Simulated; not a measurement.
Reaction (atomization): `C[SiH2]C(F)Cl` → 2 C• + Cl• + F• + 6 H• + Si•

Computed with an electronic-structure code on PBE0-D4/def2-TZVP structures; ΔE is electronic, products minus reactants. CCSD(T)/CBS is the MP2 limit (def2-TZVPP, def2-QZVPP) plus CCSD(T) − MP2 in def2-TZVPP, frozen cores. This one scheme is used for every species, atoms too. DFT in def2-TZVPP. B3LYP here is the variant with VWN-RPA as its local correlation; programs differ in this. No spin–orbit coupling; open shells (•) take unrestricted orbitals. Spin–orbit coupling would lower the free atoms: a little for C, Cl, F, Si. One conformer a species, not always the lowest.

```tsv
level	ΔE (kJ/mol)	difference from CCSD(T)/CBS
PBE-D4	3887.2	63.5
r2SCAN-D4	3836.7	13.0
B3LYP-D4	3813.3	-10.4
ωB97X-V	3840.6	16.9
ωB97M-V	3837.9	14.2
B2PLYP	3771.7	-52.0
r2SCAN	3830.8	7.1
B3LYP	3774.9	-48.8
HF/def2-TZVPP	2816.4	-1007.3
MP2/def2-TZVPP	3777.5	-46.2
SCS-MP2/def2-TZVPP	3757.8	-65.9
CCSD/def2-TZVPP	3670.0	-153.7
SCS-MP2/def2-QZVPP	3822.0	-1.7
HF/CBS(def2)	2821.7	-1002.0
MP2/CBS(def2)	3876.8	53.1
CCSD/CBS(def2)	3769.3	-54.4
CCSD(T)/CBS	3823.7	0
```

Largest T1 diagnostic among the species: 0.012.

The D4 term adds +38.4 kJ/mol with B3LYP and +20.2 kJ/mol with PBE0; it sums over pairs of atoms, weighted by their polarisabilities, and B3LYP, whose exchange is more repulsive, gets the larger term. From PBE to PBE0 (25 % exact exchange), in def2-TZVPP and without D4, ΔE moves by −56.0 kJ/mol: exact exchange takes away binding that semilocal exchange gives to molecules. In def2-TZVPP, CCSD(T) changes the Hartree–Fock value by +908.0 kJ/mol (the triples alone add +54.4 kJ/mol) and MP2 changes it by +961.1 kJ/mol; breaking electron pairs costs correlation energy, which Hartree–Fock lacks.

For atomizations the MP2-based limit and the directly extrapolated one differ by several kJ/mol either way, and by 10 to 25 for some Ge, Se and Sn compounds, so smaller differences from it don't rank the levels.

Wall-clock times of runs on species here (11 atoms): PBE-D4/def2-TZVPP single point, 2.1 s; B3LYP-D4/def2-TZVPP single point, 4 s; r2SCAN-D4/def2-TZVPP single point, 4.4 s; wB97M-V/def2-TZVPP single point, 10 s; MP2/def2-QZVPP single point, 18 s; CCSD(T)/def2-TZVPP single point, 2.3 min. They ran on 4 threads of Arm Neoverse V2. The hosts were shared, so the times are rough. The program was a development build.
